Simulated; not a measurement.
A set of 12 reactions (ligand exchange), with CCSD(T)/CBS values in kJ/mol:

| reaction | ΔE |
| --- | --- |
| `[SiH3][SiH2]S[SiH3]` + `[SiH3]S` → `[SiH3]S[SiH2]S[SiH3]` + SiH₄ | -75.7 |
| `O[C](F)(Cl)[ZnH]` + `O[SiH2]O` → `O[SiH2][O][ZnH]` + `OC(F)Cl` | -103.1 |
| `[CH3][Al]([SiH3])[SH]` + `[SiH3]P` → `[SiH3]P[SiH3]` + `[CH3][AlH][SH]` | -20.2 |
| `C[O][Mo](=[O])(=[O])[OH]` + NH₃ → `[NH2][Mo](=[O])(=[O])[OH]` + CH₃OH | 39.2 |
| `[SiH3][CH2][SnH3]` + `CCS` → `CC[S][SnH3]` + `C[SiH3]` | -68.2 |
| `CCBC[SiH3]` + H–F → `FBC[SiH3]` + `CC` | -142.5 |
| `C[O][Mo](=[O])(=[O])[OH]` + H–F → `C[O][Mo](=[O])(=[O])[F]` + H₂O | -26.2 |
| `[SiH3][O][Zn][SH]` + `O[SiH](O)S` → `O[SiH](O)S[SiH3]` + `[OH][Zn][SH]` | 43.6 |
| `OC#C[CH2][GaH2]` + `FCS` → `FC[S][GaH2]` + `CC#CO` | -109.0 |
| `O[Si](F)(S)S` + H₂S → `F[Si](S)(S)S` + H₂O | 45.5 |
| `[CH3][SnH]([F])[SiH3]` + `[NH2][Sc]([OH])[OH]` → `[NH2][Sc]([OH])[O][SiH3]` + `[CH3][SnH2][F]` | -84.1 |
| `CO/C=C/[SiH3]` + `[OH][Cd][O][SiH3]` → `[SiH3][O][Cd][O][SiH3]` + `C=COC` | -93.9 |

Computed with an electronic-structure code on PBE0-D4/def2-TZVP structures; ΔE is electronic, products minus reactants. CBS: MP2 limit from def2 TZ/QZ plus the TZ coupled-cluster correction, frozen cores. This one scheme is used for every species. Functionals use def2-TZVPP. B3LYP here is the variant with VWN-RPA as its local correlation; programs differ in this. def2 core potentials past Kr. For Cd, Ga, Mo, Sc, Sn outer-core shells are correlated without core-valence functions, which leaves a few kJ/mol of doubt a bond. Scalar relativity is left out up to krypton. One conformer a species, not always the lowest.

Q: Give the mean, mean absolute and largest difference (level minus CCSD(T)/CBS, kJ/mol) for: r2SCAN-D4, PBE0-D4, B3LYP-D4, ωB97M-V, r2SCAN, B3LYP, HF/def2-TZVPP, MP2/def2-TZVPP, SCS-MP2/def2-TZVPP, CCSD/def2-TZVPP, CCSD(T)/def2-TZVPP, HF/def2-QZVPP, MP2/def2-QZVPP, CCSD/CBS(def2). (Estimate.)

A: The calculation gave: 
```
             level  mean  mean absolute  largest
         r2SCAN-D4  -0.6            4.7    -10.1
           PBE0-D4   1.2            5.6     12.8
          B3LYP-D4  -0.3            3.3    -10.5
           ωB97M-V  -0.8            3.0     -7.8
            r2SCAN  -0.5            5.0    -12.4
             B3LYP   1.0            6.8    -21.3
     HF/def2-TZVPP  -5.1           15.4    -30.6
    MP2/def2-TZVPP  -1.8            3.3    -10.2
SCS-MP2/def2-TZVPP  -2.0            5.7    -11.8
   CCSD/def2-TZVPP   0.5            5.5      9.7
CCSD(T)/def2-TZVPP   0.9            3.4      5.9
     HF/def2-QZVPP  -5.5           16.1    -31.9
    MP2/def2-QZVPP  -2.4            3.2    -11.8
    CCSD/CBS(def2)  -0.3            2.4      4.5
```

The largest T1 diagnostic in the set is 0.025, for `[NH2][Mo](=[O])(=[O])[OH]` (customary mark 0.02).

CCSD(T)/CBS is a level of theory with its own doubt, and the functionals carry their triple-zeta basis error, so these figures describe this set and don't rank the functionals.

Wall times of runs on species here (2 to 16 atoms): PBE0-D4/def2-TZVPP single point (45 runs), 0.15 to 5.5 s each on 2 to 4 threads, plus one NVIDIA H100 GPU for 3 of the runs; r2SCAN-D4/def2-TZVPP single point (45 runs), 0.45 to 10 s each on 2 to 4 threads, plus one NVIDIA H100 GPU for 3 of the runs; wB97M-V/def2-TZVPP single point (45 runs), 0.55 to 19 s each on 2 to 4 threads, plus one NVIDIA H100 GPU for 3 of the runs; CCSD(T)/def2-QZVPP single point (9 runs), 0.75 s to 4.8 min each on 2 threads, plus one NVIDIA H100 GPU for 2 of the runs; PBE0-D4/def2-TZVP relaxation (45 runs), 0.6 to 84 s each on 2 to 4 threads, plus one NVIDIA H100 GPU for 3 of the runs; PBE0-D4/def2-TZVP vibrational analysis (43 runs), 0.8 s to 5.3 min each on 2 to 4 threads, plus one NVIDIA H100 GPU for 2 of the runs. They ran on various AMD EPYC, Arm Neoverse and Intel Xeon processors (where recorded). Some hosts and some GPUs were shared, so the times are rough. The program was a development build.
